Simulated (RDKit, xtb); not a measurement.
Molecule: cycloheptane, C7H14 (charge 0, singlet). SMILES: C1CCCCCC1

Atoms: C1, C2, C3, C4, C5, C6, C7, H8, H9, H10, H11, H12, H13, H14, H15, H16, H17, H18, H19, H20, H21. Bonds: C1-C2, C1-C7, C1-H8, C1-H9, C2-C3, C2-H10, C2-H11, C3-C4, C3-H12, C3-H13, C4-C5, C4-H14, C4-H15, C5-C6, C5-H16, C5-H17, C6-C7, C6-H18, C6-H19, C7-H20, C7-H21.

Optimised bond lengths (Å) and angles (degrees) at several levels: GFN-FF with xtb; UFF with RDKit; GFN1-xTB with xtb.

```json
[
 {"coordinate": "C1-C2", "GFN-FF": "1.532", "UFF": "1.537", "GFN1-xTB": "1.533"},
 {"coordinate": "C1-C7", "GFN-FF": "1.529", "UFF": "1.533", "GFN1-xTB": "1.531"},
 {"coordinate": "C1-H8", "GFN-FF": "1.099", "UFF": "1.112", "GFN1-xTB": "1.095"},
 {"coordinate": "C1-H9", "GFN-FF": "1.098", "UFF": "1.112", "GFN1-xTB": "1.096"},
 {"coordinate": "C2-C3", "GFN-FF": "1.536", "UFF": "1.538", "GFN1-xTB": "1.535"},
 {"coordinate": "C2-H10", "GFN-FF": "1.097", "UFF": "1.112", "GFN1-xTB": "1.095"},
 {"coordinate": "C2-H11", "GFN-FF": "1.100", "UFF": "1.112", "GFN1-xTB": "1.095"},
 {"coordinate": "C3-C4", "GFN-FF": "1.535", "UFF": "1.540", "GFN1-xTB": "1.535"},
 {"coordinate": "C2-C1-C7", "GFN-FF": "114.9", "UFF": "113.7", "GFN1-xTB": "114.4"},
 {"coordinate": "C2-C1-H8", "GFN-FF": "109.6", "UFF": "108.2", "GFN1-xTB": "108.6"}
]
```
